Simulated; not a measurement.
Reactions of C$_{2}$H$_{8}$O$_{2}$Si$_{2}$, SMILES `O[SiH2]C=C[SiH2]O`.

Calculated with an electronic-structure code (gas phase, PBE0-D4/def2-TZVP geometries, no zero-point term in ΔE). CCSD(T)/CBS is the MP2 limit (def2-TZVPP, def2-QZVPP) plus CCSD(T) − MP2 in def2-TZVPP, frozen cores. This one scheme is used for every species. Double bonds are as drawn, so ΔE can hold a change between cis and trans. Functionals use def2-TZVPP. For Ga, Ge, Se outer-core shells are correlated without core-valence functions, which leaves a few kJ/mol of doubt a bond. Scalar relativity is left out up to krypton. One conformer a species, not always the lowest.

| reaction | ωB97M-V (kJ/mol) | CCSD/CBS(def2) (kJ/mol) | ωB97X-V (kJ/mol) | MP2/CBS(def2) (kJ/mol) | CCSD(T)/CBS(def2) (kJ/mol) |
| --- | --- | --- | --- | --- | --- |
| `O[SiH2]/C=C\[SiH2]O` → `C=C[SiH](O)[SiH2]O` | 30 | 23 | 23 | 30 | 25 |
| `O[SiH2]/C=C\[SiH2]O` + H₂ → `C=C[SiH2]O` + silanol | -8 | -16 | -11 | -3 | -8 |
| `O[SiH2]/C=C\[SiH2]O` + HCl → `O[SiH2]/C=C/Cl` + silanol | 60 | 59 | 56 | 58 | 61 |
| `O[SiH2]/C=C\[SiH2]O` + `C[SeH]` → `C[Se][SiH2]O` + `C=C[SiH2]O` | -54 | -60 | -54 | -63 | -58 |
| `O[SiH2]/C=C\[SiH2]O` + `CN[SiH2]F` → `CN([SiH2]O)[SiH2]F` + `C=C[SiH2]O` | -63 | -67 | -62 | -68 | -65 |
| `O[SiH2]/C=C\[SiH2]O` + H₂O → `O/C=C/[SiH2]O` + silanol | 52 | 59 | 47 | 65 | 62 |
| `O[SiH2]/C=C\[SiH2]O` + `[CH2]1[S][GaH]1` → `O[SiH2][Ga]1[CH2][S]1` + `C=C[SiH2]O` | -11 | -22 | -12 | -18 | -20 |
| `O[SiH2]/C=C\[SiH2]O` → `O/C=C/[SiH2]O` + `[SiH2]` | 368 | 375 | 378 | 404 | 379 |
| `O[SiH2]/C=C\[SiH2]O` + `FBS` → `O[SiH2]SBF` + `C=C[SiH2]O` | -55 | -59 | -55 | -61 | -57 |
| `O[SiH2]/C=C\[SiH2]O` + `[NH2][GeH2][OH]` → `O[SiH2][NH][GeH2][OH]` + `C=C[SiH2]O` | -80 | -83 | -79 | -82 | -80 |

Largest T1 diagnostic: 0.015, for `O[SiH2][Ga]1[CH2][S]1`.

Wall times of runs on species here (2 to 14 atoms): CCSD(T)/def2-QZVPP single point (5 runs), 0.15 s to 3.1 min each on 2 threads; PBE0-D4/def2-TZVP vibrational analysis (13 runs), 0.15 s to 4 min each on 2 to 4 threads, plus one NVIDIA H100 GPU for one of the runs. They ran on various AMD EPYC and Arm Neoverse processors (where recorded). Some hosts and some GPUs were shared, so the times are rough. The program was a development build.
